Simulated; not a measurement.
Minus the highest occupied eigenvalue as an estimate of the ionisation energy, Gd20+ to Gd39+. The LB94 potential has the -1/r tail that LDA and GGA lack but no energy functional. Calculated with a radial shooting solver on a logarithmic mesh with Libxc functionals: scalar-relativistic Kohn-Sham, LB94 model potential, spin-polarised, spherical densities, finite nucleus; open shells are filled with parallel spins first (spin-orbit coupling, left out, can overturn this in heavy ions); Fermi nuclear charge, rms radius 5.1569 fm.

species,configuration,HOMO,-e(HOMO) (eV),<r> (bohr),"IE, NIST (eV)",kind
Gd20+,[Kr] 4d8,4d down,642.74,0.572,639,theory
Gd21+,[Kr] 4d7,4d down,681.56,0.565,680,theory
Gd22+,[Kr] 4d6,4d down,721.05,0.559,719,theory
Gd23+,[Kr] 4d5,4d up,766.66,0.554,761,theory
Gd24+,[Kr] 4d4,4d up,807.55,0.548,810,theory
Gd25+,[Kr] 4d3,4d up,849.08,0.542,851,theory
Gd26+,[Kr] 4d2,4d up,891.24,0.536,895,theory
Gd27+,[Kr] 4d1,4d up,934.04,0.530,937,theory
Gd28+,[Kr],4p,1114.8,0.519,1100,theory
Gd29+,[Ar] 3d10 4s2 4p5,4p down,1159.1,0.515,1142,theory
Gd30+,[Ar] 3d10 4s2 4p4,4p down,1204.0,0.510,1189,theory
Gd31+,[Ar] 3d10 4s2 4p3,4p up,1253.3,0.508,1233,theory
Gd32+,[Ar] 3d10 4s2 4p2,4p up,1299.0,0.503,1321,theory
Gd33+,[Ar] 3d10 4s2 4p1,4p up,1345.3,0.499,1368,theory
Gd34+,[Ar] 3d10 4s2,4s,1498.8,0.484,1481,theory
Gd35+,[Ar] 3d10 4s1,4s up,1548.3,0.481,1532.3,semi-emp.
Gd36+,[Ar] 3d10,3d,2620.1,0.214,2621,theory
Gd37+,[Ar] 3d9,3d down,2723.6,0.212,2720,theory
Gd38+,[Ar] 3d8,3d down,2828.4,0.210,2827,theory
Gd39+,[Ar] 3d7,3d down,2934.4,0.208,2941,theory

Reference values: NIST Atomic Spectra Database (exp. = measured, semi-emp. = semi-empirical, theory = theoretical value adopted there). Open shells are spherical and high-spin; term and fine-structure splittings are not resolved. Spin-orbit splitting is averaged out at the scalar-relativistic level.

Time and hardware: 20 timed runs behind this took 0.13 to 0.2 s of wall time each (median 0.16 s), on one thread (processor not recorded).
